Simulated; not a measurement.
A short molecular-dynamics run on CH6GeOSi (`[CH3][Ge][O][SiH3]`).

```yaml
crystal:
  periodic: [false, false, false]
  atoms:
    - {symbol: C, position_ang: [0.454998, 1.819144, -1.274955]}
    - {symbol: Ge, position_ang: [0.445536, 1.219851, 0.614811]}
    - {symbol: O, position_ang: [-0.109620, -0.448690, 0.233592]}
    - {symbol: Si, position_ang: [-0.437247, -1.778916, 1.134036]}
    - {symbol: H, position_ang: [1.142794, 1.185507, -1.844407]}
    - {symbol: H, position_ang: [0.751972, 2.863750, -1.383489]}
    - {symbol: H, position_ang: [-0.543481, 1.677311, -1.700532]}
    - {symbol: H, position_ang: [0.436821, -2.899559, 0.699094]}
    - {symbol: H, position_ang: [-0.200642, -1.518580, 2.582457]}
    - {symbol: H, position_ang: [-1.858031, -2.171018, 0.942394]}
basis:
  gaussian: {orbitals: "6-31G*"}
hamiltonian: {xc: {name: revPBE}, dispersion: d3bj}
md: {timestep: 2 fs, n_steps: 20, ensemble: nve, temperature: 700, initial_velocities: maxwell_boltzmann, seed: 454}
```

```sh
$ dft run in.yaml --threads 2 --pin off --events-out ev --progress --plain --max-ram 32768MiB --backend cpu
```

```tsv
step	time (fs)	potential energy (eV)	kinetic (eV)	T (K)	conserved (eV)
0	0.0	-67563.9230	0.7239	700	-67563.1991
1	2.0	-67563.6784	0.5470	529	-67563.1314
2	4.0	-67563.6253	0.4500	435	-67563.1753
3	6.0	-67563.4680	0.3235	313	-67563.1445
4	8.0	-67563.5121	0.3629	351	-67563.1492
5	10.0	-67563.6961	0.5102	493	-67563.1858
6	12.0	-67563.6005	0.4686	453	-67563.1320
7	14.0	-67563.8006	0.6174	597	-67563.1832
8	16.0	-67563.8333	0.6554	634	-67563.1779
9	18.0	-67563.6332	0.4879	472	-67563.1453
10	20.0	-67563.6513	0.4901	474	-67563.1612
11	22.0	-67563.6691	0.4954	479	-67563.1737
12	24.0	-67563.6229	0.4713	456	-67563.1517
13	26.0	-67563.6350	0.4562	441	-67563.1788
14	28.0	-67563.4420	0.3055	295	-67563.1365
15	30.0	-67563.5527	0.3914	379	-67563.1612
16	32.0	-67563.6462	0.4618	447	-67563.1844
17	34.0	-67563.4700	0.3486	337	-67563.1213
18	36.0	-67563.6425	0.4621	447	-67563.1804
19	38.0	-67563.6558	0.4935	477	-67563.1623
20	40.0	-67563.6249	0.4671	452	-67563.1579
```

Velocities are drawn at the set temperature; a run this short doesn't reach equilibrium.

Frames (Å, forces in eV/Å):

```xyz
10
time=0.0 fs
C     0.455    1.819   -1.275   -0.003    0.017   -0.090
Ge    0.446    1.220    0.615    0.294    0.726    0.725
O    -0.110   -0.449    0.234   -0.058    0.122   -0.984
Si   -0.437   -1.779    1.134   -0.136   -0.614    0.543
H     1.143    1.186   -1.844    0.222   -0.202   -0.207
H     0.752    2.864   -1.383    0.103    0.363   -0.036
H    -0.543    1.677   -1.701   -0.325   -0.041   -0.160
H     0.437   -2.900    0.699    0.146   -0.239   -0.066
H    -0.201   -1.519    2.582    0.023   -0.022    0.298
H    -1.858   -2.171    0.942   -0.266   -0.109   -0.023
10
time=2.0 fs
C     0.447    1.821   -1.282    2.370    0.921    1.652
Ge    0.445    1.222    0.615    0.261    0.432    0.675
O    -0.104   -0.470    0.239    0.345    1.151   -1.542
Si   -0.436   -1.773    1.127    0.395   -1.876    1.519
H     1.079    1.157   -1.830    0.771   -0.789   -0.745
H     0.833    2.850   -1.361   -0.236    0.041   -0.150
H    -0.516    1.700   -1.611   -2.973   -0.080   -1.249
H     0.446   -2.995    0.692   -0.501    0.765    0.337
H    -0.237   -1.437    2.617    0.023   -0.332   -0.429
H    -1.855   -2.131    0.943   -0.456   -0.234   -0.068
10
time=4.0 fs
C     0.447    1.825   -1.284    0.674    0.026    0.614
Ge    0.444    1.225    0.616    0.190    0.154    0.607
O    -0.097   -0.489    0.241    0.707    1.999   -1.995
Si   -0.434   -1.770    1.122    0.113   -2.626    2.232
H     1.044    1.098   -1.845    0.094   -0.120   -0.316
H     0.905    2.837   -1.343   -0.552   -0.233   -0.290
H    -0.602    1.719   -1.570   -0.302    0.412   -0.490
H     0.436   -3.061    0.698   -0.704    1.216    0.486
H    -0.273   -1.368    2.635    0.072   -0.568   -0.786
H    -1.870   -2.101    0.941   -0.294   -0.259   -0.061
10
time=6.0 fs
C     0.449    1.830   -1.285   -0.831   -1.181   -0.312
Ge    0.443    1.227    0.617    0.097   -0.085    0.503
O    -0.089   -0.503    0.238    0.957    2.469   -2.225
Si   -0.431   -1.771    1.120   -0.639   -2.754    2.455
H     1.013    1.034   -1.871   -0.603    0.816    0.287
H     0.956    2.816   -1.337   -0.613   -0.131   -0.408
H    -0.700    1.754   -1.547    1.979    0.590   -0.005
H     0.399   -3.081    0.723   -0.570    1.170    0.449
H    -0.306   -1.321    2.622    0.148   -0.672   -0.720
H    -1.896   -2.080    0.937    0.073   -0.221   -0.024
10
time=8.0 fs
C     0.448    1.830   -1.286   -1.235   -1.510   -0.358
Ge    0.443    1.230    0.619    0.032   -0.264    0.414
O    -0.078   -0.511    0.230    1.046    2.450   -2.159
Si   -0.430   -1.775    1.122   -1.517   -2.060    2.154
H     0.959    1.002   -1.887   -0.615    0.994    0.382
H     0.983    2.789   -1.347   -0.435    0.155   -0.437
H    -0.721    1.811   -1.524    2.230    0.467    0.014
H     0.341   -3.056    0.764   -0.102    0.557    0.239
H    -0.333   -1.300    2.583    0.227   -0.613   -0.254
H    -1.919   -2.068    0.932    0.369   -0.176    0.007
10
time=10.0 fs
C     0.443    1.826   -1.288   -0.422   -0.660    0.379
Ge    0.442    1.232    0.621    0.012   -0.371    0.350
O    -0.065   -0.514    0.217    0.971    1.981   -1.805
Si   -0.431   -1.782    1.126   -2.339   -0.514    1.419
H     0.881    1.007   -1.888   -0.060    0.227   -0.138
H     0.994    2.769   -1.373   -0.187    0.243   -0.352
H    -0.658    1.887   -1.501    0.605    0.309   -0.264
H     0.278   -3.009    0.815    0.694   -0.684   -0.128
H    -0.352   -1.302    2.533    0.287   -0.379    0.528
H    -1.928   -2.062    0.928    0.439   -0.151    0.010
10
time=12.0 fs
C     0.437    1.820   -1.289    1.853    0.451    1.439
Ge    0.442    1.234    0.623    0.009   -0.402    0.274
O    -0.049   -0.511    0.199    0.765    1.223   -1.241
Si   -0.435   -1.790    1.133   -2.546    0.922    0.519
H     0.801    1.022   -1.894    0.502   -0.833   -0.856
H     0.997    2.758   -1.413    0.047    0.035   -0.183
H    -0.571    1.974   -1.488   -2.470    0.481   -0.731
H     0.242   -2.989    0.861    1.262   -1.623   -0.386
H    -0.359   -1.318    2.504    0.309   -0.104    1.183
H    -1.920   -2.062    0.923    0.269   -0.150   -0.019
10
time=14.0 fs
C     0.437    1.815   -1.286    0.747    0.643    0.556
Ge    0.441    1.236    0.625   -0.018   -0.369    0.179
O    -0.032   -0.506    0.178    0.477    0.369   -0.576
Si   -0.442   -1.796    1.140   -1.472    0.937   -0.042
H     0.740    1.004   -1.933    0.247   -0.425   -0.484
H     1.003    2.748   -1.460    0.268   -0.166   -0.016
H    -0.579    2.079   -1.503   -1.292    0.100   -0.322
H     0.254   -3.031    0.892    0.842   -0.881   -0.259
H    -0.355   -1.339    2.520    0.266   -0.043    1.035
H    -1.902   -2.068    0.918   -0.064   -0.165   -0.070
10
time=16.0 fs
C     0.439    1.813   -1.280   -1.232    0.636   -1.219
Ge    0.441    1.238    0.627   -0.050   -0.310    0.093
O    -0.013   -0.499    0.156    0.155   -0.416    0.077
Si   -0.452   -1.801    1.147    0.067    0.420    0.003
H     0.688    0.971   -1.990   -0.187    0.663    0.510
H     1.018    2.731   -1.507    0.337   -0.306    0.130
H    -0.636    2.189   -1.530    1.106   -0.814    0.368
H     0.299   -3.107    0.914    0.031    0.470   -0.044
H    -0.340   -1.361    2.575    0.147   -0.171    0.195
H    -1.886   -2.080    0.910   -0.373   -0.173   -0.113
10
time=18.0 fs
C     0.438    1.812   -1.279   -1.717    0.804   -1.987
Ge    0.440    1.240    0.629   -0.056   -0.261   -0.001
O     0.005   -0.494    0.134   -0.151   -1.028    0.638
Si   -0.461   -1.806    1.154    1.069    0.216    0.173
H     0.630    0.962   -2.028   -0.246    0.943    0.938
H     1.047    2.703   -1.550    0.305   -0.356    0.267
H    -0.651    2.267   -1.543    1.711   -1.182    0.635
H     0.345   -3.164    0.933   -0.493    1.243    0.038
H    -0.320   -1.390    2.638   -0.005   -0.252   -0.598
H    -1.885   -2.099    0.898   -0.417   -0.128   -0.105
10
time=20.0 fs
C     0.430    1.814   -1.284   -1.141    1.151   -1.468
Ge    0.439    1.241    0.631   -0.036   -0.251   -0.143
O     0.024   -0.491    0.113   -0.405   -1.420    1.083
Si   -0.469   -1.810    1.161    1.344    0.254    0.084
H     0.562    0.990   -2.030   -0.043    0.226    0.533
H     1.087    2.662   -1.582    0.281   -0.281    0.360
H    -0.601    2.300   -1.532    0.951   -0.859    0.533
H     0.371   -3.174    0.954   -0.671    1.393    0.010
H    -0.300   -1.429    2.678   -0.138   -0.197   -0.964
H    -1.899   -2.123    0.882   -0.143   -0.015   -0.027
10
time=22.0 fs
C     0.420    1.819   -1.293    1.071    0.983    0.117
Ge    0.439    1.242    0.633   -0.016   -0.313   -0.330
O     0.042   -0.491    0.095   -0.591   -1.590    1.426
Si   -0.475   -1.815    1.169    1.102    0.529   -0.311
H     0.492    1.027   -2.012    0.179   -1.057   -0.416
H     1.138    2.610   -1.600    0.227   -0.162    0.370
H    -0.514    2.300   -1.500   -1.449    0.508    0.016
H     0.372   -3.131    0.976   -0.522    1.009   -0.100
H    -0.286   -1.475    2.681   -0.221   -0.023   -0.852
H    -1.919   -2.147    0.865    0.219    0.116    0.079
10
time=24.0 fs
C     0.412    1.828   -1.303    2.419   -0.013    0.602
Ge    0.438    1.243    0.635   -0.036   -0.446   -0.514
O     0.058   -0.496    0.081   -0.713   -1.563    1.689
Si   -0.479   -1.818    1.176    0.475    1.253   -0.970
H     0.430    1.022   -2.009    0.152   -1.094   -0.411
H     1.198    2.551   -1.605    0.050   -0.043    0.276
H    -0.482    2.320   -1.468   -2.589    1.462   -0.272
H     0.353   -3.049    0.993    0.051    0.001   -0.302
H    -0.280   -1.522    2.652   -0.236    0.238   -0.255
H    -1.931   -2.167    0.851    0.426    0.204    0.158
10
time=26.0 fs
C     0.412    1.837   -1.310   -0.218   -0.020   -0.359
Ge    0.438    1.244    0.637   -0.103   -0.597   -0.676
O     0.072   -0.504    0.071   -0.787   -1.385    1.876
Si   -0.483   -1.819    1.182   -0.261    2.254   -1.738
H     0.373    0.977   -2.023    0.083    0.200    0.508
H     1.259    2.491   -1.598   -0.191    0.110    0.097
H    -0.550    2.395   -1.446    0.400    0.035    0.029
H     0.336   -2.967    1.000    0.892   -1.317   -0.539
H    -0.283   -1.559    2.613   -0.185    0.506    0.631
H    -1.926   -2.179    0.843    0.371    0.215    0.171
10
time=28.0 fs
C     0.412    1.846   -1.319   -1.581   -0.066   -0.502
Ge    0.437    1.245    0.638   -0.171   -0.722   -0.814
O     0.085   -0.515    0.065   -0.837   -1.114    1.978
Si   -0.488   -1.818    1.185   -0.031    2.312   -2.165
H     0.319    0.938   -2.016    0.126    1.000    0.894
H     1.314    2.435   -1.588   -0.435    0.197   -0.058
H    -0.602    2.472   -1.423    2.003   -0.835    0.017
H     0.354   -2.935    0.985    0.997   -1.533   -0.543
H    -0.292   -1.578    2.598   -0.142    0.614    1.085
H    -1.907   -2.183    0.841    0.069    0.147    0.107
10
time=30.0 fs
C     0.407    1.854   -1.329   -1.374    0.119    0.209
Ge    0.436    1.245    0.639   -0.198   -0.810   -0.897
O     0.095   -0.529    0.064   -0.867   -0.802    1.990
Si   -0.492   -1.813    1.185    1.343    1.279   -1.861
H     0.270    0.938   -1.976    0.131    0.739    0.483
H     1.351    2.386   -1.580   -0.573    0.203   -0.144
H    -0.578    2.517   -1.399    1.934   -0.824   -0.145
H     0.409   -2.962    0.950    0.098   -0.430   -0.213
H    -0.308   -1.573    2.624   -0.168    0.486    0.577
H    -1.886   -2.182    0.844   -0.326    0.040    0.001
10
time=32.0 fs
C     0.397    1.863   -1.338    0.395    0.117    1.428
Ge    0.435    1.245    0.639   -0.195   -0.873   -0.914
O     0.104   -0.545    0.067   -0.854   -0.455    1.903
Si   -0.494   -1.807    1.183    2.393    0.389   -1.185
H     0.226    0.967   -1.917   -0.041   -0.462   -0.480
H     1.367    2.346   -1.578   -0.446    0.177   -0.196
H    -0.479    2.530   -1.381    0.184    0.328   -0.332
H     0.468   -3.006    0.906   -0.723    0.544    0.150
H    -0.330   -1.549    2.673   -0.196    0.259   -0.309
H    -1.877   -2.178    0.847   -0.518   -0.024   -0.066
10
time=34.0 fs
C     0.388    1.872   -1.343    2.523   -1.377    2.070
Ge    0.434    1.244    0.639   -0.197   -0.908   -0.894
O     0.110   -0.563    0.076   -0.771   -0.040    1.704
Si   -0.493   -1.800    1.179    2.442   -0.119   -0.682
H     0.181    0.977   -1.877   -0.206   -0.963   -0.923
H     1.365    2.312   -1.583    0.001    0.150   -0.273
H    -0.374    2.556   -1.376   -2.249    2.242   -0.453
H     0.500   -3.029    0.868   -1.065    0.930    0.381
H    -0.359   -1.515    2.709   -0.161    0.071   -0.890
H    -1.888   -2.176    0.847   -0.317    0.014   -0.040
10
time=36.0 fs
C     0.388    1.877   -1.341    0.188   -0.770    1.471
Ge    0.433    1.243    0.639   -0.218   -0.911   -0.876
O     0.114   -0.580    0.088   -0.607    0.463    1.385
Si   -0.489   -1.793    1.174    1.725   -0.377   -0.444
H     0.127    0.951   -1.871   -0.025    0.250   -0.373
H     1.364    2.284   -1.599    0.405    0.103   -0.350
H    -0.354    2.668   -1.388   -0.498    0.337   -0.318
H     0.490   -3.016    0.845   -0.997    0.833    0.472
H    -0.394   -1.479    2.712   -0.070   -0.036   -0.999
H    -1.910   -2.173    0.845    0.097    0.107    0.032
10
time=38.0 fs
C     0.388    1.879   -1.335   -1.260    0.390    0.611
Ge    0.432    1.242    0.638   -0.236   -0.915   -0.845
O     0.117   -0.596    0.104   -0.358    1.064    0.936
Si   -0.483   -1.787    1.169    0.574   -0.297   -0.354
H     0.073    0.934   -1.880    0.226    1.214    0.105
H     1.378    2.259   -1.628    0.106   -0.128   -0.218
H    -0.354    2.793   -1.412    0.998   -1.678   -0.068
H     0.443   -2.971    0.840   -0.508    0.226    0.404
H    -0.433   -1.444    2.676    0.046   -0.048   -0.645
H    -1.930   -2.166    0.845    0.412    0.173    0.074
10
time=40.0 fs
C     0.384    1.883   -1.326   -0.838    1.061    0.072
Ge    0.430    1.239    0.636   -0.231   -0.933   -0.783
O     0.120   -0.610    0.122   -0.037    1.712    0.372
Si   -0.475   -1.781    1.163   -0.792    0.226   -0.316
H     0.027    0.964   -1.886    0.231    1.097    0.109
H     1.396    2.230   -1.665   -0.428   -0.374    0.082
H    -0.315    2.853   -1.439    1.086   -2.073    0.146
H     0.376   -2.917    0.850    0.399   -0.929    0.160
H    -0.469   -1.411    2.616    0.149    0.045    0.114
H    -1.933   -2.152    0.848    0.461    0.168    0.046
```

Run time 67 s (2 threads of a server CPU on a shared host); peak host memory 0.47 GiB.
